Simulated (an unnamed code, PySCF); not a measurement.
C4H7In, SMILES C=[CH][InH][CH]=C. Atoms are numbered in the order given.

```xyz
12

In     0.0000     0.0000     0.3572
H      0.0000     0.0000     2.1014
C      0.0000    -1.8959    -0.6828
C      0.0000    -3.0659    -0.0258
H      0.0000    -1.9285    -1.7806
H      0.0000    -4.0337    -0.5464
H      0.0000    -3.1234     1.0697
C      0.0000     1.8959    -0.6828
C      0.0000     3.0659    -0.0258
H      0.0000     1.9285    -1.7806
H      0.0000     4.0337    -0.5464
H      0.0000     3.1234     1.0697
```

Geometry optimised at B3LYP-D3(BJ)/def2-SVP. The structure was generated by enumeration; whether it is a known compound was not checked. The def2 effective core potentials stand for the cores of In; spin–orbit coupling is left out. One conformer was computed; it need not be the lowest.

Two levels are set side by side: PBE-D3(BJ)/def2-SVP (unnamed code) and B3LYP-D3(BJ)/def2-SVP (unnamed code). Each level has its own optimised geometry; the coordinates shown are those of the second. Frequencies come from the Hessian of PySCF at each geometry. Differences are taken from unrounded values.

```tsv
quantity	B3LYP-D3(BJ)
mean bond length (Å)	1.395
bond In1–C3 (Å)	2.162
bond In1–C8 (Å)	2.162
bond C3–C4 (Å)	1.342
bond C8–C9 (Å)	1.342
bond In1–H2 (Å)	1.744
bond C3–H5 (Å)	1.098
bond C4–H6 (Å)	1.099
bond C4–H7 (Å)	1.097
bond C8–H10 (Å)	1.098
bond C9–H11 (Å)	1.099
bond C9–H12 (Å)	1.097
highest harmonic wavenumber (cm⁻¹)	3174
mean harmonic wavenumber (cm⁻¹)	1286
zero-point energy (kcal/mol)	55.16
```

What does PBE-D3(BJ) give, and how far is it from B3LYP-D3(BJ)? (An estimate is asked for; the answer gives what the named calculation found.)


```json
[
 {"quantity": "mean bond length (Å)", "PBE-D3(BJ)": "1.402", "PBE-D3(BJ) minus B3LYP-D3(BJ)": "0.007"},
 {"quantity": "bond In1–C3 (Å)", "PBE-D3(BJ)": "2.165", "PBE-D3(BJ) minus B3LYP-D3(BJ)": "0.002"},
 {"quantity": "bond In1–C8 (Å)", "PBE-D3(BJ)": "2.165", "PBE-D3(BJ) minus B3LYP-D3(BJ)": "0.002"},
 {"quantity": "bond C3–C4 (Å)", "PBE-D3(BJ)": "1.350", "PBE-D3(BJ) minus B3LYP-D3(BJ)": "0.008"},
 {"quantity": "bond C8–C9 (Å)", "PBE-D3(BJ)": "1.350", "PBE-D3(BJ) minus B3LYP-D3(BJ)": "0.008"},
 {"quantity": "bond In1–H2 (Å)", "PBE-D3(BJ)": "1.753", "PBE-D3(BJ) minus B3LYP-D3(BJ)": "0.009"},
 {"quantity": "bond C3–H5 (Å)", "PBE-D3(BJ)": "1.106", "PBE-D3(BJ) minus B3LYP-D3(BJ)": "0.008"},
 {"quantity": "bond C4–H6 (Å)", "PBE-D3(BJ)": "1.107", "PBE-D3(BJ) minus B3LYP-D3(BJ)": "0.008"},
 {"quantity": "bond C4–H7 (Å)", "PBE-D3(BJ)": "1.105", "PBE-D3(BJ) minus B3LYP-D3(BJ)": "0.008"},
 {"quantity": "bond C8–H10 (Å)", "PBE-D3(BJ)": "1.106", "PBE-D3(BJ) minus B3LYP-D3(BJ)": "0.008"},
 {"quantity": "bond C9–H11 (Å)", "PBE-D3(BJ)": "1.107", "PBE-D3(BJ) minus B3LYP-D3(BJ)": "0.008"},
 {"quantity": "bond C9–H12 (Å)", "PBE-D3(BJ)": "1.105", "PBE-D3(BJ) minus B3LYP-D3(BJ)": "0.008"},
 {"quantity": "highest harmonic wavenumber (cm⁻¹)", "PBE-D3(BJ)": "3111", "PBE-D3(BJ) minus B3LYP-D3(BJ)": "-64"},
 {"quantity": "mean harmonic wavenumber (cm⁻¹)", "PBE-D3(BJ)": "1251", "PBE-D3(BJ) minus B3LYP-D3(BJ)": "-35"},
 {"quantity": "zero-point energy (kcal/mol)", "PBE-D3(BJ)": "53.66", "PBE-D3(BJ) minus B3LYP-D3(BJ)": "-1.50"}
]
```

Exact exchange shortens and stiffens bonds; PBE has none. Differences between two approximate levels are no errors against the true value.
